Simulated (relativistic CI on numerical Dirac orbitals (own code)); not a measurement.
**What each ingredient does to the levels of Fr29+**

Base calculation: Dirac-Coulomb-Breit CI, separate exchange-only KLI orbitals for each configuration, QED by a radiative potential, unscaled Slater integrals.

Configurations in the expansion (outside the closed core [Ar] 3d10): 4s²4p⁶4d¹⁰4f¹², 4s²4p⁶4d¹⁰4f¹¹5s, 4s²4p⁶4d⁹4f¹³, 4s²4p⁶4d¹⁰4f¹⁰5s², 4s²4p⁶4d¹⁰4f¹¹5p, 4s²4p⁶4d¹⁰4f¹⁰5s5p, 4s²4p⁶4d⁸4f¹⁴, 4s²4p⁵4d¹⁰4f¹³, 4s²4p⁶4d⁹4f¹²5s, 4s²4p⁶4d¹⁰4f¹¹5f, 4s²4p⁶4d¹⁰4f¹¹6s, 4s4p⁶4d¹⁰4f¹³, 4s²4p⁶4d¹⁰4f¹¹6p, 4s²4p⁴4d¹⁰4f¹⁴, 4s²4p⁵4d⁹4f¹⁴, 4p⁶4d¹⁰4f¹⁴. Levels of other configurations are missing.

Variants: (1) valence Slater integrals scaled by 0.9; (2) non-relativistic limit; (3) one mean potential for all configurations. Shifts of the energy above 4s²4p⁶4d¹⁰4f¹² ³H6, in cm⁻¹, for the lowest level and the first level of each name with at least 55 % of one term (blank where a level changes its place among those of its configuration and J or its character, or is not in the variant):

| Level | Base | Δ(1) | Δ(2) | Δ(3) |
| --- | --- | --- | --- | --- |
| 4s²4p⁶4d¹⁰4f¹² ³H6 | 0 | 0 | 0 | 0 |
| 4s²4p⁶4d¹⁰4f¹² ³F4 | 11591 | -1174 |  | +5 |
| 4s²4p⁶4d¹⁰4f¹² ³H5 | 60351 | +203 | -60351 | -154 |
| 4s²4p⁶4d¹⁰4f¹² ³F3 | 76742 | -1238 | -61083 | -156 |
| 4s²4p⁶4d¹⁰4f¹² ³P0 | 109219 | -9198 | -33422 | -41 |
| 4s²4p⁶4d¹⁰4f¹² ³P2 | 112077 | -4505 |  | -165 |
| 4s²4p⁶4d¹⁰4f¹² ¹I6 | 127008 | -6810 | -53288 | -157 |
| 4s²4p⁶4d¹⁰4f¹² ³H4 | 130987 | -409 |  | -315 |
| 4s²4p⁶4d¹⁰4f¹² ³P1 | 137439 | -7033 | -61642 | -165 |
| 4s²4p⁶4d¹⁰4f¹² ¹S0 | 258523 | -13390 | -88529 | -314 |
| 4s²4p⁶4d¹⁰4f¹¹5s ⁵I°8 | 989337 | +5135 | +778147 | +3873 |
| 4s²4p⁶4d¹⁰4f¹¹5s ⁵I°7 | 1052652 | +4787 |  | +4502 |
| 4s²4p⁶4d¹⁰4f¹¹5s ³K°8 | 1102098 | -576 | +731082 | +4073 |
| 4s²4p⁶4d¹⁰4f¹¹5s ³P°0 | 1127836 | -2425 | +718736 | +3927 |
| 4s²4p⁶4d¹⁰4f¹¹5s ⁵D°4 | 1141507 | -3438 |  | +3908 |
| 4s²4p⁶4d¹⁰4f¹¹5s ³L°9 | 1143884 | -4567 | +728466 | +3858 |
| 4s²4p⁶4d¹⁰4f¹¹5s ³I°5 | 1146600 | -3318 |  | +4043 |

At this charge energies of transitions that change n are usually good to better than 1 %, and those within a shell (Δn = 0) to a few per cent. Terms inside the open d or f shell come out 10 to 20 % too wide with unscaled integrals.

Ionisation energy from the two ground configurations alone: base 1068.51 eV; valence Slater integrals scaled by 0.9 1069.04 eV. The NIST ASD value (theoretical) is 1040 eV. The gap of more than 2 % comes from missing correlation, or from a tabulated value that is itself an estimate.

LS names give the leading component of a level, which can be under half, so a name can repeat, a term be missing and a line seem to break the LS rules.

Run times: 4 timed runs behind this took 1.9 to 2.6 s of wall time each, on one thread (processor not recorded).
